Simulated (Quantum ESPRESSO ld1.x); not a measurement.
Results of a calculation; reference values are marked as such.
Question: These are the eigenvalues of the occupied orbitals of an atom or ion with whole-number occupations (eV). Level of theory: non-relativistic Kohn-Sham, LDA (Slater exchange, Perdew-Wang correlation), spin-polarised, spherical densities, point nucleus (ld1.x of Quantum ESPRESSO 7.5).

| orbital | eigenvalue |
|---|---|
| 1s up | -110196 |
| 1s down | -110195 |
| 2s up | -19703.6 |
| 2s down | -19702.3 |
| 2p up | -19111.8 |
| 2p down | -19110.7 |
| 3s up | -5410.69 |
| 3s down | -5409.96 |
| 3p up | -5117.95 |
| 3p down | -5117.25 |
| 3d up | -4569.77 |
| 3d down | -4568.84 |
| 4s up | -1757.58 |
| 4s down | -1756.45 |
| 4p up | -1620.24 |
| 4p down | -1619.04 |
| 4d up | -1363.34 |
| 4d down | -1361.99 |
| 4f up | -1006.10 |
| 4f down | -1004.76 |
| 5s up | -739.293 |
| 5s down | -734.110 |
| 5p up | -681.477 |
| 5p down | -676.282 |
| 5d up | -577.182 |
| 5d down | -572.020 |

Which element is it, and in what charge state? The configuration may be excited. Open shells, if any, are filled with parallel spins first.

Answer: Z = 96, curium, charge +22: Cm22+ in [Xe] 4f14 5d6. The list shows which subshells hold electrons but not how many an open one holds; the 1s level, -4049.6 hartree, gives Z - s = 90.0 by -(Z - s)^2/2, which with screening narrows Z to a few neighbours, and the depths of the outer levels then fix element, charge and occupations together.

The run behind this needed 1.6 s (wall time) on one thread (processor not recorded).
